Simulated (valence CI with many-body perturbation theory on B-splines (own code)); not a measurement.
Energy levels of Db92+

Method: valence CI with perturbative core correlation (CI+MBPT): three valence electrons over a frozen Dirac-Fock core [Ne], radial functions for each j: 11 s, 11 p, 10 d, 8 f, 5 g, 2 h, with the one-electron correlation potential Σ1 (screened to all orders), the two-electron term Σ2, the three-electron term Σ3, Breit, model QED; selected single and double excitations, second order for the rest, scaled by the run's own slope (own B-spline code, finite nucleus).

The last digits are not significant, and no measured levels were compared; by estimate large intervals hold to a few tenths of a per cent, small ones and those within an open d or f shell to about a per cent.

Levels 136 to 172 of 172, with energies above the lowest level, (3s^2 3p1/2) J=1/2. "Leading %" is the weight of the configuration and term that name the level; weights of strongly mixed levels are sums over their largest components and can fall short, so below about 35 % the name and the second component can differ from the true leading terms, or belong to a minority configuration. In the jj column 3d3/2^4 stands for four electrons in 3d with j = 3/2. Lifetimes count E1, E2, E3, M1 and M2 decay at the calculated energies, and are blank where another channel may lead or the interval is too uncertain; long ones can be off by a factor of two.

```tsv
No.	Configuration	Term	J	E (eV)	Leading %	Second component	Lifetime	Leading jj
136	3d3	4P	1/2	8363.7	55	45 % 3d3 2P	9.55 fs	3d3/2^2 3d5/2 (100 %)
137	3p 3d2	4G°	11/2	8384.6	75	25 % 3p 3d2 2H°	16.0 fs	3p3/2 3d5/2^2 (100 %)
138	3p 3d2	2D°	5/2	8404.6	52	20 % 3p 3d2 4P°	14.9 fs	3p3/2 3d5/2^2 (100 %)
139	3d3	2D	5/2	8406.1	55	25 % 3d3 2F	9.66 fs	3d3/2^2 3d5/2 (100 %)
140	3p 3d2	2F°	7/2	8407.3	50	41 % 3p 3d2 4D°	15.3 fs	3p3/2 3d5/2^2 (100 %)
141	3p 3d2	4F°	9/2	8412.0	54	40 % 3p 3d2 2G°	15.0 fs	3p3/2 3d5/2^2 (100 %)
142	3p 3d2	2P°	1/2	8436.3	64	23 % 3p 3d2 2S°	14.4 fs	3p3/2 3d5/2^2 (100 %)
143	3p 3d2	2F°	7/2	8457.7	51	31 % 3p 3d2 4D°	14.3 fs	3p3/2 3d5/2^2 (100 %)
144	3p 3d2	2D°	5/2	8463.7	59	15 % 3p 3d2 2F°	14.1 fs	3p3/2 3d5/2^2 (100 %)
145	3p 3d2	2P°	3/2	8464.5	66	11 % 3p 3d2 2D°	14.7 fs	3p3/2 3d5/2^2 (100 %)
146	3p 3d2	2P°	3/2	8484.0	50	29 % 3p 3d2 2D°	14.2 fs	3p3/2 3d5/2^2 (99 %)
147	3s2 4p	2P°	3/2	8504.5	99		14.0 fs	3s^2 4p3/2 (99 %)
148	3s2 4d	2D	3/2	8634.7	99		2.34 fs	3s^2 4d3/2 (99 %)
149	3d3	4F	7/2	8749.6	74	24 % 3d3 2G	18.7 fs	3d3/2 3d5/2^2 (100 %)
150	3d3	4F	9/2	8755.8	46	39 % 3d3 2H	19.4 fs	3d3/2 3d5/2^2 (100 %)
151	3s 3p 4p	4P	3/2	8760.7	33	26 % 3s 3p 4p 4D	10.1 fs	3s 3p1/2 4p3/2 (100 %)
152	3d3	2H	11/2	8767.9	100		20.8 fs	3d3/2 3d5/2^2 (100 %)
153	3d3	4P	3/2	8769.4	39	35 % 3d3 2D	18.4 fs	3d3/2 3d5/2^2 (100 %)
154	3d3	4P	5/2	8773.5	46	34 % 3d3 2D	17.7 fs	3d3/2 3d5/2^2 (100 %)
155	3d3	2P	1/2	8774.2	55	45 % 3d3 4P	18.0 fs	3d3/2 3d5/2^2 (100 %)
156	3s 3p 4p	4D	5/2	8778.2	33	26 % 3s 3p 4p 2D	6.41 fs	3s 3p1/2 4p3/2 (82 %)
157	3d3	2F	7/2	8787.3	72	25 % 3d3 2G	19.4 fs	3d3/2 3d5/2^2 (100 %)
158	3s 3p 4p	2D	3/2	8789.6	43	26 % 3s 3p 4p 2P	7.12 fs	3s 3p1/2 4p3/2 (100 %)
159	3d3	2F	5/2	8791.4	50	34 % 3d3 2D	19.0 fs	3d3/2 3d5/2^2 (100 %)
160	3s 3p 4p	2P	1/2	8791.8	45	21 % 3s 3p 4p 2S	5.84 fs	3s 3p1/2 4p3/2 (100 %)
161	3s2 4d	2D	5/2	8816.6	81	8 % 3s 3p 4p 4D	2.25 fs	3s^2 4d5/2 (81 %)
162	3d3	2D	3/2	8828.8	86	10 % 3d3 2P	18.9 fs	3d3/2 3d5/2^2 (100 %)
163	3s2 4f	2F°	5/2	8886.4	90		937 as	3s^2 4f5/2 (90 %)
164	3s 3p 4d	4F°	3/2	8890.1	53	16 % 3s 3p 4d 2D°	4.19 fs	3s 3p1/2 4d3/2 (100 %)
165	3s 3p 4d	2F°	5/2	8918.0	35	31 % 3s 3p 4d 4F°	4.46 fs	3s 3p1/2 4d3/2 (90 %)
166	3s 3p 4d	2D°	3/2	8918.2	28	22 % 3s 3p 4d 4F°	2.38 fs	3s 3p1/2 4d3/2 (100 %)
167	3s 3p 4d	4D°	1/2	8920.0	52	42 % 3s 3p 4d 2P°	1.94 fs	3s 3p1/2 4d3/2 (100 %)
168	3s2 4f	2F°	7/2	8964.4	99		916 as	3s^2 4f7/2 (99 %)
169	3s 3p 4d	4D°	5/2	9065.7	27	23 % 3s 3p 4d 2F°	1.88 fs	3s 3p1/2 4d5/2 (100 %)
170	3s 3p 4d	2D°	3/2	9078.5	19	18 % 3s 3p 4d 2P°	2.51 fs	3s 3p1/2 4d5/2 (65 %)
171	3s 3p 4d	2F°	7/2	9091.6	43	34 % 3s 3p 4d 4F°	1.88 fs	3s 3p1/2 4d5/2 (99 %)
172	3s 3p 4d	2F°	5/2	9093.0	33	29 % 3s 3p 4d 2D°	1.88 fs	3s 3p1/2 4d5/2 (100 %)
```

Timing: the run behind this took 81 s on one thread of Intel Xeon Platinum 8559C (Emerald Rapids). The host was shared with other jobs.
